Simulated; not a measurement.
Calculated with an electronic-structure code (gas phase, PBE0-D4/def2-TZVP geometries, no zero-point term in ΔE). CCSD(T)/CBS adds triple-zeta CCSD(T) − MP2 to the extrapolated MP2 energy (def2 sets, frozen cores). This one scheme is used for every species. DFT in def2-TZVPP. Elements past krypton have def2 core potentials. For In outer-core shells are correlated without core-valence functions, which leaves a few kJ/mol of doubt a bond. One conformer a species, not always the lowest.

Reaction (substitution at a C–Al bond): `C=[CH][Al]([F])[F]` + `[OH][InH2]` → `C=C[O][InH2]` + `[F][AlH][F]`

```csv
level,ΔE (kJ/mol),difference from CCSD(T)/CBS
LDA (SPW92),38.5,-23.0
PBE0-D4,52.6,-8.9
r2SCANh-D4,53.3,-8.2
CAM-B3LYP-D4,51.2,-10.3
PBE,51.3,-10.2
HF/def2-TZVPP,54.0,-7.5
MP2/def2-QZVPP,62.6,1.1
SCS-MP2/def2-QZVPP,61.4,-0.1
HF/CBS(def2),53.1,-8.4
CCSD/CBS(def2),62.7,1.2
CCSD(T)/CBS,61.5,0
```

(1) What do rigid-rotor, harmonic-oscillator terms from PBE0-D4/def2-TZVP frequencies (298.15 K, 1 bar) make of the CCSD(T)/CBS value? (Estimate.)

Largest T1 diagnostic among the species: 0.017.

Answers

(1) The calculation gave: ΔZPE = -6.6 kJ/mol, ΔH = +54.0 kJ/mol, ΔS = -8 J/(mol·K), ΔG = +56.5 kJ/mol.

In def2-TZVPP, CCSD(T) changes the Hartree–Fock value by +5.2 kJ/mol (the triples alone add −1.2 kJ/mol) and MP2 changes it by +7.6 kJ/mol. Leaving LDA and LC-ωPBE aside and taking each functional with its dispersion term where it has one, the values, not all of them listed here, spread over 13.6 kJ/mol, from B97M-V to B2PLYP. LDA lies −12.8 kJ/mol from PBE without D4. At CCSD(T), def2-SVP lies −21.2 kJ/mol from the extrapolated value and def2-TZVPP −2.2 kJ/mol.

CCSD(T)/CBS has its own doubt, a few kJ/mol and more with outer-core shells, so smaller differences from it don't rank the levels.

Wall times of runs on species here (4 to 9 atoms): PBE0-D4/def2-TZVPP single point (4 runs), 0.96 to 3 s each on 2 threads; B3LYP-D4/def2-TZVPP single point (4 runs), 1.2 to 4.6 s each on 2 threads; CCSD(T)/def2-TZVPP single point (4 runs), 3.8 to 84 s each on 2 threads, plus one NVIDIA H100 GPU for one of the runs; PBE0-D4/def2-TZVP vibrational analysis (4 runs), 21 s to 1.9 min each on 2 threads, plus one NVIDIA H100 GPU for one of the runs. The processor was AMD EPYC 7R13 (where recorded). Some hosts and some GPUs were shared, and the program was a development build.
